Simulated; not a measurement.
Calculated with an electronic-structure code (gas phase, PBE0-D4/def2-TZVP geometries, no zero-point term in ΔE). CCSD(T)/CBS adds triple-zeta CCSD(T) − MP2 to the extrapolated MP2 energy (def2 sets, frozen cores). This one scheme is used for every species. Functionals use def2-TZVPP. No spin–orbit coupling; open shells (•) take unrestricted orbitals. Each species was taken in one conformer, which may not be the lowest.

Consider the homolysis of the C–Si bond: `O[SiH2]C[SiH2]F` → `[CH2][SiH2]O`• + `F[SiH2]`•.

```json
{"level": "PBE0-D4", "ΔE (eV)": "4.04"}
{"level": "B2PLYP", "ΔE (eV)": "3.98"}
{"level": "r2SCAN", "ΔE (eV)": "3.85"}
{"level": "HF/def2-TZVPP", "ΔE (eV)": "2.96"}
{"level": "MP2/def2-TZVPP", "ΔE (eV)": "4.26"}
{"level": "CCSD(T)/def2-TZVPP", "ΔE (eV)": "4.11"}
{"level": "MP2/def2-QZVPP", "ΔE (eV)": "4.32"}
{"level": "HF/CBS(def2)", "ΔE (eV)": "2.95"}
```

Question: What does CCSD(T)/CBS give? (Estimate.)

Answer: the program gave: +4.21 eV. The listed levels differ from it by -0.17, -0.23, -0.36, -1.25, 0.05, -0.10, 0.11, -1.26 eV.

Largest T1 diagnostic among the species: 0.014.

In def2-TZVPP, CCSD(T) changes the Hartree–Fock value by +1.15 eV (the triples alone add +0.10 eV) and MP2 changes it by +1.30 eV; breaking electron pairs costs correlation energy, which Hartree–Fock lacks. From PBE to PBE0 (25 % exact exchange), in def2-TZVPP and without D4, ΔE moves by +0.04 eV. The D4 term adds +0.16 eV with B3LYP and +0.09 eV with PBE0; it sums over pairs of atoms, weighted by their polarisabilities, and B3LYP, whose exchange is more repulsive, gets the larger term.

CCSD(T)/CBS has its own doubt, a few kJ/mol and more with outer-core shells, so smaller differences from it don't rank the levels.

B3LYP here is the variant with VWN-RPA as its local correlation; programs differ in this.

Wall times of runs on species here (4 to 12 atoms): PBE0-D4/def2-TZVPP single point (3 runs), 3 to 3.5 s each; MP2/def2-QZVPP single point (2 runs), 12 to 25 s each; PBE0-D4/def2-TZVP relaxation (3 runs), 10 to 56 s each; CCSD(T)/def2-TZVPP single point (3 runs), 14 s to 3.4 min each. They ran on 2 to 4 threads of Arm Neoverse V1 (where recorded). Some hosts were shared with other jobs. The program was a development build.
